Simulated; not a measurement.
This triplet is an excited state, 2.06 eV above the relaxed singlet at the level frozen-core CCSD(T)/cc-pVTZ // B3LYP-D3(BJ)/def2-TZVP.

A geometry relaxed with B3LYP-D3(BJ)/def2-TZVP run with an electronic-structure code, charge 0, multiplicity 3:

```xyz
4

Cl     2.3152    -0.5744    -0.8921
Ge     0.7188     0.8199    -0.4811
N     -2.0510    -0.3160     0.1234
C     -0.9831     0.0705    -0.1112
```

Problem. Write the SMILES of this molecule.

Solution. `N#[C][Ge][Cl]`
